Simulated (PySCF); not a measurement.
Level of theory: PySCF 2.14.0 with B3LYP-D3(BJ)/def2-TZVP // PBE-D3(BJ)/def2-SVP. Gas-phase values, no solvent. One relaxed conformer stands for a flexible species; it need not be the lowest. B3LYP has the VWN-RPA correlation part, as in Gaussian. 

Reference species: [Zr(NH2)3(OCH3)] (neutral, multiplicity 1).

The HOMO is -6.48 eV and the coordination number is 4.

Changed species: [Zr(OCH3)4] (4 of 4 NH2 replaced by OCH3; the reference has 1 of 4 NH2 replaced by OCH3).

Question: Predict the effect on the HOMO and coordination number.

Answer: the HOMO falls by 0.81 eV, to -7.29 eV; the coordination number hardly moves.
